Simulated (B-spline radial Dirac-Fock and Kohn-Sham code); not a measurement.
# X-ray scattering factor of Rn⁶¹⁺

System: radon as Rn⁶¹⁺, configuration [Ar] 3d7.

Calculated with a radial atomic solver, using configuration-average Dirac-Fock orbitals. f₀ is the Fourier transform of the spherical electron density, S the Waller-Hartree incoherent function, and s = sin θ/λ.

```
s (Å⁻¹)      f₀       S
      0  25.000   0.000
   0.04  24.995   0.004
   0.05  24.992   0.007
   0.07  24.984   0.014
   0.08  24.980   0.018
   0.11  24.962   0.034
   0.14  24.938   0.055
   0.17  24.909   0.081
   0.22  24.847   0.135
   0.28  24.754   0.218
   0.35  24.616   0.339
   0.45  24.370   0.556
   0.56  24.034   0.850
   0.72  23.431   1.374
   0.91  22.559   2.121
   1.15  21.261   3.216
   1.46  19.360   4.780
   1.85  16.818   6.813
   2.35  13.689   9.270
   2.97  10.485  11.851
   3.77   7.729  14.412
   4.78   5.923  16.746
   6.06   4.785  18.842
```

f₀ starts at the number of electrons, 25, and has fallen to half at s ≈ 2.58 Å⁻¹. The sum of ⟨r²⟩ over the electrons is 0.4295 bohr².
